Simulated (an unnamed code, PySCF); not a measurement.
H3F3GeSn, singlet, at a GFN2-xTB geometry (such geometries of metal compounds can be far from the true shape) (all electrons, no relativity), with bond 8-5 at 1.8 times its length. Base run: CASSCF(4,5)/STO-3G (PySCF).

PySCF was given this input:
```python
from pyscf import gto, scf, mcscf
import numpy

mol = gto.Mole()
mol.atom = '''
    F     1.561338   -0.479820    1.686702
    Sn    0.644248   -0.022952   -0.048264
    F     1.465438    1.719519   -0.639304
    F     1.299665   -1.393836   -1.371517
    Ge   -1.994832    0.071069    0.149445
    H    -2.337249    1.299461    0.958711
    H    -2.434713   -1.195719    0.844326
    H    -2.982965    0.225554   -2.378502
'''
mol.basis = 'sto-3g'
mol.charge = 0
mol.spin = 0
mol.verbose = 4
mol.build()

mf = scf.RHF(mol)
mf.kernel()
mc = mcscf.CASSCF(mf, 5, 4)
mc.fix_spin_(ss=0.0)
mc.kernel()
occ = numpy.linalg.eigvalsh(mc.fcisolver.make_rdm1(mc.ci, mc.ncas, mc.nelecas))[::-1]
ss = mc.fcisolver.spin_square(mc.ci, mc.ncas, mc.nelecas)[0]
print('natural occupations', occ.round(4), ' <S^2>', round(ss, 4))
```

Programs used: unnamed code, PySCF; a row that names a program was run with it.

Variants of this job, named by their change:

```tsv
change	ΔE vs base (mEh)	natural occupations	<S^2> of the state
base	0.000	1.94 1.57 0.43 0.06 0.00	0.00
orbitals = fixed (CASCI)	28.965	1.99 1.59 0.41 0.01 0.00	0.00
active space = 4 electrons, 6 orbitals	17.837	1.98 1.57 0.43 0.02 0.00 0.00	0.00
active space = 2 electrons, 4 orbitals	[?]	[?]	0.00
active space = 8 electrons, 9 orbitals	[?]	[?]	0.00
code = unnamed	-0.248	-	-
start = MP2 natural orbitals	-0.256	1.94 1.57 0.43 0.06 0.00	0.00
correction = SC-NEVPT2	-88.900	1.94 1.57 0.43 0.06 0.00	0.00
active space = 6 electrons, 6 orbitals	[?]	[?]	0.00
solver = newton	18.694	1.98 1.57 0.43 0.02 0.00	0.00
code = unnamed; correction = SC-NEVPT2, all electrons	-89.491	-	-
```

### Question
Complete the blanks.

### Answer

- active space = 2 electrons, 4 orbitals, ΔE vs base (mEh): 26.864
- active space = 2 electrons, 4 orbitals, natural occupations: 1.57 0.43 0.00 0.00
- active space = 8 electrons, 9 orbitals, ΔE vs base (mEh): -55.173
- active space = 8 electrons, 9 orbitals, natural occupations: 1.96 1.93 1.93 1.57 0.43 0.08 0.05 0.05 0.00
- active space = 6 electrons, 6 orbitals, ΔE vs base (mEh): -26.841
- active space = 6 electrons, 6 orbitals, natural occupations: 1.95 1.93 1.57 0.43 0.07 0.05

Active orbitals are taken around the Fermi level unless the row says otherwise; CASSCF can end in different local minima, and two programs can end on different orbitals. State-averaged rows give the lowest state.
